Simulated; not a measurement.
Reactions of C₂H₉NOSi, SMILES `CN[SiH2]OC`.

Program: an electronic-structure code. Geometries: PBE0-D4/def2-TZVP. ΔE: electronic, gas phase. CCSD(T)/CBS adds triple-zeta CCSD(T) − MP2 to the extrapolated MP2 energy (def2 sets, frozen cores). This one scheme is used for every species. Functionals use def2-TZVPP. B3LYP here is the variant with VWN-RPA as its local correlation; programs differ in this. def2 core potentials past Kr. For Ga, Sn outer-core shells are correlated without core-valence functions, which leaves a few kJ/mol of doubt a bond. Scalar relativity is left out up to krypton. One conformer a species, not always the lowest.

| reaction | CCSD(T)/CBS(def2) (kJ/mol) |
| --- | --- |
| `CN[SiH2]OC` + `ClC[SiH2][SnH3]` → `CN[SiH2]CCl` + `CO[SiH2][SnH3]` | 24 |
| `CN[SiH2]OC` + `C=[C](O)[GaH2]` → `CN[SiH2][GaH2]` + `C=C(O)OC` | 122 |
| `CN[SiH2]OC` + `O=[CH][Al]([OH])[SiH3]` → `CN[SiH2]C=O` + `C[O][Al]([OH])[SiH3]` | ? |
| `CN[SiH2]OC` + `FC1=CCCC1F` → `CN[SiH](F)OC` + `FC1=CCCC1` | -238 |
| `CN[SiH2]OC` + `[CH3][AlH][BH]O` → `CO[SiH2][AlH][CH3]` + `CNBO` | ? |
| `CN[SiH2]OC` + `C[O][SnH]([SH])[Cl]` → `C[O][SnH]([Cl])[S]C` + `CN[SiH2]O` | -41 |
| `CN[SiH2]OC` + `N[SiH2]F` → `CO[SiH2]N[SiH2]F` + CH₃NH₂ | -4 |
| `CN[SiH2]OC` + `CCCC(C)CC` → `CC[C@@H](C)[C@H](C)CC` + `CO[SiH2]N` | ? |
| `CN[SiH2]OC` + `N[SiH2]C=S` → `CN[SiH2][SiH2]N` + `COC=S` | 137 |
| `CN[SiH2]OC` + `FCN[SiH2]F` → `CO[SiH2]N[SiH2]F` + `CNCF` | -25 |

Fill in the missing values. (An estimate is asked.)

The program gave: `CN[SiH2]OC` + `O=[CH][Al]([OH])[SiH3]` → `CN[SiH2]C=O` + `C[O][Al]([OH])[SiH3]`: -33.6 kJ/mol; `CN[SiH2]OC` + `[CH3][AlH][BH]O` → `CO[SiH2][AlH][CH3]` + `CNBO`: -91.1 kJ/mol; `CN[SiH2]OC` + `CCCC(C)CC` → `CC[C@@H](C)[C@H](C)CC` + `CO[SiH2]N`: -40.8 kJ/mol.

Largest T1 diagnostic: 0.017, for `COC=S`.

Wall-clock times of runs on species here (7 to 26 atoms): PBE0-D4/def2-TZVPP single point (30 runs), 1.1 to 12 s each on 2 to 6 threads, plus one NVIDIA H100 GPU for 7 of the runs; PBE0-D4/def2-TZVP vibrational analysis (17 runs), 25 s to 5.1 min each on 2 to 4 threads, plus one NVIDIA H100 GPU for 2 of the runs. They ran on various AMD EPYC, Arm Neoverse and Intel Xeon processors (where recorded). Some hosts and some GPUs were shared, so the times are rough. The program was a development build.
